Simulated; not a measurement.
Results of a calculation; reference values are marked as such.
Q: Species: Cn2+. Configuration: [Rn] 5f14 6d9 7s1 (not the ground configuration). Level of theory: non-relativistic Kohn-Sham, PBE, spin-polarised, spherical densities, point nucleus; open shells are filled with parallel spins first (spin-orbit coupling, left out, can overturn this in heavy ions); relativity is left out, which matters for an element this heavy (a radial shooting solver on a logarithmic mesh with Libxc functionals). Some entries of the table are withheld. Estimate them.

orbital,occ.,eigenvalue (hartree),r(max) (bohr)
1s up,1,-5554.950,0.008959
1s down,1,-5554.950,0.008959
2s up,1,-1003.486,0.04822
2s down,1,-1003.484,0.04822
2p up,3,-977.1542,0.03723
2p down,3,-977.1525,0.03723
3s up,1,-270.8247,0.1288
3s down,1,-270.8237,0.1288
3p up,3,-257.3719,0.1202
3p down,3,-257.3709,0.1202
3d up,5,-232.2171,0.09290
3d down,5,-232.2157,0.09290
4s up,1,-76.82380,0.2739
4s down,1,-76.82239,0.2739
4p up,3,-70.18779,0.2693
4p down,3,-70.18628,0.2693
4d up,5,-57.70649,0.2551
4d down,5,-57.70472,0.2551
4f up,7,-40.10914,0.2089
4f down,7,-40.10747,0.2089
5s up,1,-19.25061,0.5356
5s down,1,-19.24750,0.5356
5p up,3,-16.34247,0.5436
5p down,3,-16.33933,0.5436
5d up,5,-11.05247,0.5603
5d down,5,-11.04902,0.5603
5f up,7,-4.27761,0.5952
5f down,7,-4.27250,0.5952
6s up,1,-3.63979,1.080
6s down,1,-3.61904,1.079
6p up,3,(1),1.146
6p down,3,(2),1.145
6d up,5,(3),1.354
6d down,4,(4),1.350
7s up,1,-0.74181,2.534
7s down,0,-0.70235,2.541

A: 
(1) 6p up eigenvalue (hartree): -2.67748
(2) 6p down eigenvalue (hartree): -2.65401
(3) 6d up eigenvalue (hartree): -1.17131
(4) 6d down eigenvalue (hartree): -1.14025

Timing: the run behind this took 0.35 s on one thread (processor not recorded).
